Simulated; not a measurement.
Results of a calculation; reference values are marked as such.
Species: Ac+. Configuration: [Rn] 7s1 7p1 (not the ground configuration).

Code: a radial shooting solver on a logarithmic mesh with Libxc functionals. Model: scalar-relativistic Kohn-Sham, r2SCAN, spin-polarised, spherical densities, finite nucleus; open shells are filled with parallel spins first (spin-orbit coupling, left out, can overturn this in heavy ions); meta-GGA in the generalised Kohn-Sham scheme; Fermi nuclear charge, rms radius 5.6697 fm.

Energy parts (hartree):
total: -25694.2471
kinetic: 29796.6223
electron-nucleus: -64652.8281
Hartree: 9606.9242
exchange-correlation: -444.9655

Orbitals (lengths in bohr, moments of r in powers of bohr; <r^-3> diverges for s and p1/2; r(max) is where P^2 peaks):
\begin{tabular}{lrrrrrr}
orbital & occ. & eigenvalue (hartree) & <r> & <1/r> & r(max) & <r^-3> \\ \hline
1s up & 1 & -3936.666 & 0.01433 & 115.7 & 0.008616 & - \\
1s down & 1 & -3936.666 & 0.01433 & 115.7 & 0.008616 & - \\
2s up & 1 & -728.3068 & 0.06020 & 27.27 & 0.05078 & - \\
2s down & 1 & -728.3066 & 0.06020 & 27.27 & 0.05078 & - \\
2p up & 3 & -611.8581 & 0.05562 & 23.16 & 0.04302 & 41320 \\
2p down & 3 & -611.8578 & 0.05562 & 23.16 & 0.04302 & 41320 \\
3s up & 1 & -182.3722 & 0.1552 & 10.09 & 0.1434 & - \\
3s down & 1 & -182.3719 & 0.1552 & 10.09 & 0.1434 & - \\
3p up & 3 & -149.6338 & 0.1587 & 8.917 & 0.1454 & 9917 \\
3p down & 3 & -149.6334 & 0.1587 & 8.917 & 0.1454 & 9917 \\
3d up & 5 & -119.6342 & 0.1443 & 8.295 & 0.1188 & 1131 \\
3d down & 5 & -119.6339 & 0.1443 & 8.295 & 0.1188 & 1131 \\
4s up & 1 & -45.85520 & 0.3376 & 4.379 & 0.3203 & - \\
4s down & 1 & -45.85446 & 0.3376 & 4.379 & 0.3203 & - \\
4p up & 3 & -35.10574 & 0.3621 & 3.888 & 0.3406 & 2555 \\
4p down & 3 & -35.10496 & 0.3621 & 3.888 & 0.3406 & 2555 \\
4d up & 5 & -23.71096 & 0.3772 & 3.508 & 0.3444 & 263.8 \\
4d down & 5 & -23.71008 & 0.3772 & 3.508 & 0.3444 & 263.8 \\
4f up & 7 & -11.47297 & 0.3789 & 3.152 & 0.3027 & 57.58 \\
4f down & 7 & -11.47208 & 0.3789 & 3.152 & 0.3027 & 57.58 \\
5s up & 1 & -10.11464 & 0.7161 & 1.934 & 0.6750 & - \\
5s down & 1 & -10.11317 & 0.7161 & 1.934 & 0.6751 & - \\
5p up & 3 & -6.87611 & 0.8054 & 1.675 & 0.7484 & 566.3 \\
5p down & 3 & -6.87464 & 0.8053 & 1.676 & 0.7484 & 566.4 \\
5d up & 5 & -3.31236 & 0.9611 & 1.371 & 0.8559 & 46.45 \\
5d down & 5 & -3.30940 & 0.9606 & 1.372 & 0.8557 & 46.51 \\
6s up & 1 & -1.83330 & 1.601 & 0.8179 & 1.467 & - \\
6s down & 1 & -1.82824 & 1.606 & 0.8156 & 1.469 & - \\
6p up & 3 & -1.05823 & 1.952 & 0.6601 & 1.741 & 91.22 \\
6p down & 3 & -1.05457 & 1.941 & 0.6617 & 1.743 & 91.34 \\
7s up & 1 & -0.38462 & 3.993 & 0.3121 & 3.625 & - \\
7p up & 1 & -0.24128 & 4.915 & 0.2529 & 4.501 & 12.66 \\
\end{tabular}

The highest occupied level is 7p up at -6.566 eV. Summed over all electrons, <r^2> = 97.46 bohr^2, which gives a Langevin (diamagnetic) susceptibility term of -77.2 x 10^-6 cm^3/mol. The density falls to 0.001 e/bohr^3 at r = 5.44 bohr. The electron density at the nucleus is 5.308e+06 e/bohr^3 (large components only).

Timing: the calculation behind this took 0.41 s on one thread (processor not recorded).
